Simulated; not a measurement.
Spin states of GeBr2, started from a rough parent molecule geometry. Each multiplicity (1, 3) was relaxed separately from this start (or a copy with other small noise):

```xyz
3

Ge    -0.0038     0.0027     1.0000
Br     1.0213    -1.5276    -0.4796
Br    -1.0175     1.5249    -0.5204
```

Charge 0. Energies are electronic, without zero-point terms. Runs at multiplicity 5 are not shown (unconverged, doubtful or too high), so this orders the listed states alone. The multiplicity alone is fixed; the spatial state is the one that the search reached.

### Question
Give the order of the spin states from B3LYP (VWN5)/def2-TZVP (unrestricted).

### Answer
Singlet < triplet. The singlet lies lowest; the triplet follows 56.3 kcal/mol above it.

| state | ΔE (kcal/mol) | <S²> | point group | bonding | Hessian |
|---|---|---|---|---|---|
| singlet | 0.0 | 0.00 | C2v | same bonds, bent, 102° | minimum |
| triplet | 56.3 | 2.00 | C2v | same bonds, bent, 121° | minimum |

- singlet: distances Ge1–Br2 2.370 Å, Ge1–Br3 2.371 Å; angles at Ge1 102°.
- triplet: distances Ge1–Br2 2.353 Å, Ge1–Br3 2.353 Å; angles at Ge1 121°.
